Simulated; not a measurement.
The input (input.yaml):

```yaml
crystal:
  periodic: [false, false, false]
  atoms:
    - { symbol: In, position_ang: [-0.25311, -0.422113, -0.38552] }
    - { symbol: H, position_ang: [1.323598, -0.783024, 0.231817] }
    - { symbol: O, position_ang: [-0.615363, 0.47925, -2.110068] }
    - { symbol: O, position_ang: [-1.965659, -0.936599, 0.461484] }
    - { symbol: H, position_ang: [1.706271, 0.735329, 1.338772] }
    - { symbol: F, position_ang: [1.389721, 1.533435, 1.671203] }
    - { symbol: H, position_ang: [0.220936, 0.74686, -2.538316] }
    - { symbol: H, position_ang: [-1.806395, -1.353137, 1.330628] }
basis:
  gaussian: { orbitals: def2-SVP }
hamiltonian:
  xc: lda
relax:
  f_tol: 0.03
  max_steps: 50
```

Launched with:

```bash
$ dft run input.yaml --threads 2 --pin off --max-ram 3072MiB --backend cpu --events-out ev --progress --plain --runs-dir out
```

Hardware: 2 threads of INTEL(R) XEON(R) PLATINUM 8581C CPU @ 2.10GHz (Emerald Rapids), on a shared host.

Q: Roughly how long does this run take, and how much memory?

A: 5.9 s, with a peak of 0.14 GiB, for 9 ionic steps.
